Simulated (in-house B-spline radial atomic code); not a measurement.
# Ionising Am⁺ with different functionals

Computed with a radial B-spline atomic code at the basis-set limit: four-component Dirac-Coulomb Hamiltonian, Fermi nucleus of rms radius 5.9048 fm, spin-restricted, spherical fractional occupations for the functionals, and exact exchange of hybrids averaged over the configuration. The ionisation energy is the difference of two self-consistent energies, [Rn] 5f7 7s1 → [Rn] 5f7, without Breit or QED terms; ε is the level of the shell that loses the electron (mean over j).

```json
{"method": "B97-1", "rung": "global hybrid", "ΔSCF (eV)": "11.71", "-ε(7s) (eV)": "9.54"}
{"method": "BHandHLYP", "rung": "global hybrid", "ΔSCF (eV)": "?", "-ε(7s) (eV)": "?"}
{"method": "LC-wPBE", "rung": "range-separated hybrid", "ΔSCF (eV)": "?", "-ε(7s) (eV)": "?"}
{"method": "CAM-B3LYP", "rung": "range-separated hybrid", "ΔSCF (eV)": "11.95", "-ε(7s) (eV)": "10.83"}
```

Q: What does LC-wPBE give?

A: ΔSCF 11.46 eV, and -ε(7s) = 11.44 eV.

Q: What does BHandHLYP give?

A: ΔSCF 11.72 eV, and -ε(7s) = 10.32 eV.

Q: Among the functionals, which spreads more, the ΔSCF values or the orbital energies?

A: The orbital energies: ΔSCF values span about 0.48 eV and the orbital energies 1.90 eV.

Q: How do they compare with the NIST value?

A: NIST lists 11.7 eV ± 0.4 (semi-empirical, ground level to ground level). Errors run from -0.24 to +0.25 eV; all lie within about twice that uncertainty, so the table can't rank the methods.

Cost: 4 timed runs behind this took 6.5 to 38 s of wall time each, on one thread (processor not recorded).
